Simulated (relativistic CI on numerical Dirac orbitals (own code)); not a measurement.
# Sensitivity of the levels of No³¹⁺ to α and to the nuclear radius

Computed by Dirac-Coulomb-Breit CI, orbitals from a KLI potential per configuration, derivatives by finite differences, unscaled Slater integrals, QED left out (own radial code, finite nucleus).

Configuration list (outside the closed core [Kr] 4d10 4f14): 5s2 5p6 5d3, 5s2 5p6 5d2 5f, 5s2 5p5 5d4, 5s2 5p6 5d 5f2, 5s2 5p6 5d2 6s, 5s 5p6 5d4, 5s2 5p6 5d2 6p, 5s2 5p6 5d 5f 6s. Levels of other configurations are missing.

With x = (α/α₀)² − 1 an excitation energy changes as ω = ω₀ + qx; K = 2q/ω₀ is the relative enhancement. Terms are leading LS components, so labels can repeat. The field-shift factor is F = δν/δ⟨r²⟩ for the transition from the lowest level.

Lowest level 5s2 5p6 5d3 4F_3/2.

```
              Level  ω₀ (cm⁻¹)  q (cm⁻¹)      K  F (GHz/fm²)
 5s2 5p6 5d3 4F_5/2     156955    178700   2.28         33.5
 5s2 5p6 5d3 4P_3/2     169428    176500   2.08           33
 5s2 5p6 5d3 4P_1/2     181765    177600   1.95           33
 5s2 5p6 5d3 2G_7/2     182508    180800   1.98         34.3
 5s2 5p6 5d3 2H_9/2     184075    177500   1.93         35.3
 5s2 5p6 5d3 2D_5/2     234429    185400   1.58         35.6
 5s2 5p6 5d3 4F_7/2     334915    355500   2.12         67.8
 5s2 5p6 5d3 4F_9/2     347757    358100   2.06         69.6
 5s2 5p6 5d3 4P_3/2     354364    357200   2.02         66.3
 5s2 5p6 5d3 2P_1/2     361372    357200   1.98         69.2
 5s2 5p6 5d3 4P_5/2     364196    353500   1.94         63.8
5s2 5p6 5d3 2H_11/2     371695    356800   1.92         71.4
 5s2 5p6 5d3 2D_5/2     385604    361000   1.87         66.7
 5s2 5p6 5d3 2F_7/2     388173    355900   1.83         68.1
 5s2 5p6 5d3 2D_3/2     430109    361100   1.68         72.7
 5s2 5p6 5d3 2G_9/2     524059    536400   2.05          103
 5s2 5p6 5d3 2P_3/2     551331    534000   1.94          102
 5s2 5p6 5d3 2D_5/2     574472    532500   1.85          105
5s2 5p5 5d4 4P°_3/2    1065370     70270  0.132         94.4
5s2 5p5 5d4 6D°_5/2    1201119    249400  0.415          128
5s2 5p5 5d4 4P°_1/2    1223630    249900  0.408          123
5s2 5p5 5d4 4D°_7/2    1225601    253100  0.413          129
5s2 5p5 5d4 4F°_9/2    1228702    248800  0.405          130
```

At this charge energies of transitions that change n are usually good to better than 1 %, and those within a shell (Δn = 0) to a few per cent. Terms inside the open d or f shell come out 10 to 20 % too wide with unscaled integrals.
